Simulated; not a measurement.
Tl3+, 78 electrons, occupied as [Xe] 4f14 5d10 (the NIST ground configuration). Method: scalar-relativistic Kohn-Sham, PBEsol, spin-unpolarised, spherical densities, finite nucleus; Fermi nuclear charge, rms radius 5.4759 fm; computed with a radial shooting solver on a logarithmic mesh with Libxc functionals.

Normalised radial functions P(r) = r R(r), r in bohr:

```
   r/bohr * 4s, o 4f, + 6p (the largest magnitude, 1.82, reaches the edge; | marks zero, & curves that meet)
 0.001786                             &   *
 0.002421                             &    *
 0.003281                             &     *
 0.004447                             &      *
 0.005979                             &      *
 0.008103                             &      *
  0.01098                             o+    *
  0.01488                             o+ *
  0.02001                            *o+
  0.02712                       *     o +
  0.03675                   *         o +
  0.04981                  *          |&
  0.06751                        *    +o
  0.09076                            +|  o  *
    0.123                           + |      o        *
   0.1667                           + |           o*
   0.2259                       *     |+               o
   0.3038     *                       |  +                  o
   0.4117  *                          | +                   o
   0.5579             *             + |                o
   0.7562                        &    |          o
    1.025                          + *|    o
    1.378                             * o+
    1.867                             &        +
    2.531                             &         +
     3.43                             &       +
    4.611                             &  +
    6.249                             &+
     8.47                             &
```

4s: eigenvalue -840.57 eV, 3 radial nodes at r = 0.0191, 0.0778, 0.208 bohr, <r> = 0.392 bohr, 90 % of the charge inside 0.561 bohr. 4f: eigenvalue -143.51 eV, 0 radial nodes, <r> = 0.468 bohr, 90 % of the charge inside 0.745 bohr. 6p (empty): eigenvalue -24.384 eV, 4 radial nodes at r = 0.0703, 0.202, 0.482, 1.21 bohr, <r> = 2.68 bohr, 90 % of the charge inside 3.85 bohr.

Cost: the calculation behind this took 0.13 s (wall time) on one thread (processor not recorded).
